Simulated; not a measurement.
`BCC(C)N` + `C[SiH2]N` → `BCN[SiH2]C` + `CCN`  (substitution at a C–C bond)

Calculated with an electronic-structure code (gas phase, PBE0-D4/def2-TZVP geometries, no zero-point term in ΔE). CBS: MP2 limit from def2 TZ/QZ plus the TZ coupled-cluster correction, frozen cores. Functionals use def2-TZVPP. Each species was taken in one conformer, which may not be the lowest.

```csv
species,ωB97M-V energy (Eh)
`BCC(C)N`,-199.87611
`C[SiH2]N`,-386.56714
`BCN[SiH2]C`,-451.27680
`CCN`,-135.14867
```

Task: Work out ΔE.

Result: ΔE = (-451.27680) + (-135.14867) − (-199.87611) − (-386.56714) = 0.01778 Eh = +46.7 kJ/mol. CCSD(T)/CBS gives +50.2 kJ/mol.

Largest T1 diagnostic among the species: 0.010.

In def2-TZVPP, CCSD(T) changes the Hartree–Fock value by +9.0 kJ/mol (the triples alone add +1.1 kJ/mol) and MP2 changes it by +12.9 kJ/mol.

Wall times of runs on species here: CCSD(T)/def2-TZVPP single point (4 runs), 19 s to 18 min each. They ran on 2 to 4 threads of Arm Neoverse V1 (where recorded). Some shared hosts; development build.
